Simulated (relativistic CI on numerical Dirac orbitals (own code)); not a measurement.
## What each ingredient does to the levels of Mc⁴²⁺

Base calculation: Dirac-Coulomb-Breit CI, orbitals from a KLI potential per configuration, QED by a radiative potential, unscaled Slater integrals.

Configuration list (outside the closed core [Kr] 4d10 4f14): 5s2 5p6 5d5, 5s2 5p6 5d4 5f, 5s2 5p5 5d6, 5s2 5p6 5d3 5f 6s, 5s2 5p6 5d4 6p, 5s2 5p6 5d3 6s 6p, 5s2 5p6 5d3 6s2, 5s2 5p6 5d2 5f 6s2, 5s2 5p6 5d2 6s2 6p, 5p6 5d7, 5p5 5d8. Double excitations out of closed p, d and f shells are left out; levels of such configurations are missing from the list, as are those of other unlisted configurations, and high levels can miss mixing partners.

Variants: (1) valence Slater integrals scaled by 0.9; (2) configuration mixing switched off. Shifts of the energy above 5s2 5p6 5d5 2D_5/2, in cm⁻¹, for the lowest level and the first level of each name with at least 55 % of one term (blank where a level changes its place among those of its configuration and J or its character, or is not in the variant):

```json
{"Level": "5s2 5p6 5d5 2D_5/2", "Base": "0", "Δ(1)": "0", "Δ(2)": "0"}
{"Level": "5s2 5p6 5d5 2D_3/2", "Base": "465802", "Δ(1)": "-8590", "Δ(2)": "+255"}
{"Level": "5s2 5p6 5d5 4G_9/2", "Base": "732880", "Δ(1)": "+1269", "Δ(2)": "-249"}
{"Level": "5s2 5p6 5d5 4D_1/2", "Base": "743872", "Δ(1)": "+338", "Δ(2)": "-246"}
{"Level": "5s2 5p6 5d5 2I_13/2", "Base": "746740", "Δ(1)": "-148", "Δ(2)": "-252"}
{"Level": "5s2 5p6 5d5 2G_7/2", "Base": "777713", "Δ(1)": "-3160", "Δ(2)": "-251"}
{"Level": "5s2 5p6 5d5 4F_5/2", "Base": "780028", "Δ(1)": "-3303", "Δ(2)": "+50"}
{"Level": "5s2 5p6 5d5 2P_3/2", "Base": "868056", "Δ(1)": "-12147", "Δ(2)": "+96"}
```

At this charge energies of transitions that change n are usually good to better than 1 %, and those within a shell (Δn = 0) to a few per cent.

Ionisation energy from the two ground configurations alone: base 1585.98 eV.

LS names give the leading component of a level, which can be under half, so a name can repeat, a term be missing and a line seem to break the LS rules.

Cost: 3 timed runs behind this needed 0.97 to 1 s of wall time each, on one thread of Intel Xeon 6975P-C (Granite Rapids). The hosts were shared with other jobs, which can slow a run.
